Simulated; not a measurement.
`[SiH3]C1=NC1`. The species carries charge 0 and has multiplicity 1. All single points use the PBE0-D4/def2-TZVP geometry.

```xyz
9

Si   -1.516   -0.100   -0.109
C     0.283    0.184    0.264
N     1.034    0.757    1.092
C     1.704    0.010   -0.029
H    -1.787    0.440   -1.463
H    -1.754   -1.564   -0.100
H    -2.351    0.579    0.909
H     2.180    0.610   -0.799
H     2.207   -0.916    0.234
```

(1) What is the dipole moment at r2SCAN/def2-TZVPP? (An estimate is asked.)

(2) And with PBE, B3LYP, ωB97M-V? (Estimate.)

(3) Give the Mulliken charges with r2SCAN, ωB97M-V, B3LYP in def2-TZVPP. (Estimate.)

Answers

(1) The calculation gave: 2.07 D, with components (-1.01, -1.02, -1.48) D in this frame, pointing from negative to positive charge.

(2) Computed: PBE 2.01 D, B3LYP 2.12 D, ωB97M-V 2.13 D.

(3) The calculation gave: 
| atom | r2SCAN | ωB97M-V | B3LYP |
| --- | --- | --- | --- |
| Si1 | 0.34 | 0.20 | 0.31 |
| C2 | -0.02 | -0.04 | -0.03 |
| N3 | -0.21 | -0.17 | -0.17 |
| C4 | -0.06 | -0.16 | -0.14 |
| H5 | -0.05 | -0.01 | -0.05 |
| H6 | -0.05 | -0.01 | -0.05 |
| H7 | -0.05 | -0.01 | -0.05 |
| H8 | 0.06 | 0.10 | 0.09 |
| H9 | 0.06 | 0.10 | 0.09 |

B3LYP here is the variant with VWN-RPA as its local correlation; programs differ in this.

Wall times of runs on this molecule (9 atoms): PBE0-D4/def2-TZVPP single point, 1.7 s; B97M-V/def2-TZVPP single point, 4.2 s; wB97M-V/def2-TZVPP single point, 6 s; PBE0-D4/def2-TZVP relaxation, 11 s; PBE0-D4/def2-TZVP vibrational analysis, 68 s. They ran on 2 threads of Intel Xeon 6975P-C. The hosts were shared, so the times are rough. The program was a development build.
